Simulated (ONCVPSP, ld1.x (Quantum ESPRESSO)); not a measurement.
# Hardness and transferability of assorted potentials

Generated with ld1.x 7.5 (TM, RRKJ, ultrasoft, PAW), atompaw 4.2 or ONCVPSP 4.0.1. The cutoff is in Ry: for ld1.x and atompaw files where the sum of valence levels is converged to 10 mRy in a Bessel basis, for ONCV files where the hardest occupied wave has 1 mHa per electron of residual kinetic energy. The error is the largest all-electron minus pseudo excitation energy over each file’s own four to seven test configurations (ionisations up to +4, promotions, holes and added fractions of an electron), all of which were solved. The labels leave out finer settings (local radius, basis sizes, second energies), which also bear on the numbers. Spin-polarised tests are not counted. The rows are a selection from randomly drawn settings: files with unsolved tests, undetermined cutoffs or missed reference levels are left out.

A true bound ghost makes a file unfit for plane-wave use even where its test errors are small: the radial tests pick states by their node count and pass the ghost by.

| element | potential | cutoff (Ry) | largest error (meV) | bound ghosts |
| --- | --- | --- | --- | --- |
| Sn | TM, PBEsol, scalar-relativistic, rc 1.85/1.80 (sp), local p, core correction no, reference 5s2 5p2 | 30 | +86 | s |
| Ce | RRKJ, LDA (PZ), scalar-relativistic, rc 1.70/2.70/2.10/0.85 (spdf), local s, core correction yes, reference 4f1 5s2 5p6 5d1 6s0 6p0 | 260 | -328 | none |
| Hg | TM semilocal, PBEsol, scalar-relativistic, rc 1.65/2.95/1.30 (spd), local d, core correction yes, reference 5d10 6s1.75 6p0 | 70 | -316 | none |
| Fr | ONCV, LDA (Perdew-Wang 92), scalar-relativistic, rc 2.85/3.00/2.75 (spd), local d, core correction yes, reference 6s2 6p6 7s1, qcut 4/4.7/3.4, projectors 2/2/0 | 11 | -173 | none |
| Pa | ONCV, PBE, scalar-relativistic, rc 2.40/2.30/4.00/1.95 (spdf), local smoothed, core correction yes, reference 5f2 6s2 6p6 6d1, qcut 4.4/6.3/3.8/8.5, projectors 2/2/2/2 | 58 | -10 | none |

Question: Fill in the row for P: ONCV, LDA (Perdew-Wang 92), fully relativistic, rc 0.95/0.90/0.95 (spd), local smoothed, core correction no, reference 2s2 2p6 3s2 3p2.75, qcut 14.7/16.4/9.2, projectors 2/2/2.

Answer: cutoff 209 Ry, largest error +4.1 meV, bound ghosts: none.

Question: Fill in the row for Bi: RRKJ, LDA (PZ), scalar-relativistic, rc 1.60/2.05 (sp), local s, core correction yes, reference 6s2 6p3.

Answer: cutoff 45 Ry, largest error -824 meV, bound ghosts: none.

Timing: 7 timed runs behind this took 4.4 to 10 s of wall time each (median 6.1 s), on one thread (processor not recorded).
